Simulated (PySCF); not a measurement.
In(OH)3(MeCN), C2H6InNO3, singlet (PBE0/def2-SVP optimised geometry):

```
13

In    -0.604    -2.596     0.000
O     -1.566    -2.970    -1.723
H     -0.929    -3.168    -2.418
O      1.404    -2.596     0.000
H      1.733    -2.851     0.869
O     -1.566    -2.942     1.729
H     -2.428    -3.334     1.552
C     -1.125     2.378     0.063
C     -0.984     0.938     0.028
N     -0.871    -0.208     0.000
H     -0.134     2.851     0.008
H     -1.617     2.681     0.998
H     -1.733     2.714    -0.789
```

Calculation: PBE0/def2-TZVP, def2 effective core potentials past Kr run with PySCF.

What are the frontier orbital energies and the dipole moment?

HOMO-2 -7.94 eV, HOMO-1 -7.59 eV, HOMO -7.59 eV, LUMO -0.59 eV, LUMO+1 -0.53 eV; dipole moment 7.09 D.

On the same geometry PBE/def2-TZVP, def2 effective core potentials past Kr run with PySCF 2.14.0 gives HOMO-2 -6.23 eV, HOMO-1 -5.89 eV, HOMO -5.88 eV, LUMO -1.60 eV, LUMO+1 -1.60 eV; dipole moment 6.97 D.
